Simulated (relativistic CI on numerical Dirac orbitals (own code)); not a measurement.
Computed by Dirac-Coulomb-Breit CI, KLI orbitals optimised for each configuration, model QED, unscaled Slater integrals (own radial code, finite nucleus).

The strongest absorption lines from the ground level of an ion, among the configurations computed and to levels below about 3230 eV (vacuum wavelength in Å, gf): 10.204 (0.0041), 10.247 (0.0045), 10.279 (0.002), 13.808 (1.6), 14.076 (0.012), 14.121 (1.7), 14.558 (0.013), 15.036 (0.42).

Question: Which ion is it?
A. No LXXIX
B. No LXXVII
C. No LXXXI
D. Hs LXXXV

Answer: A. No LXXIX has 24 electrons and the ground level 3s2.3p6.3d6 3F_4; the strongest line goes to 3s2.3p5.3d7 3F°_4. The pattern of lines fixes the number of electrons, and along that sequence the line energies rise steadily with the charge (about as its square where n changes within one kind of shell, about linearly where n is kept but much faster in heavy ions where fine structure, which grows about as Z⁴, sets the gap, and irregularly where shells cross), which fixes Z. Configurations outside the model, such as inner-shell arrays, can give stronger lines. At this charge energies of transitions that change n are usually good to better than 1 %, and those within a shell (Δn = 0) to a few per cent.

LS names give the leading component of a level, which can be under half, so a name can repeat, a term be missing and a line seem to break the LS rules.

Cost: the calculation behind this took 2.1 s of wall time on one thread (processor not recorded).
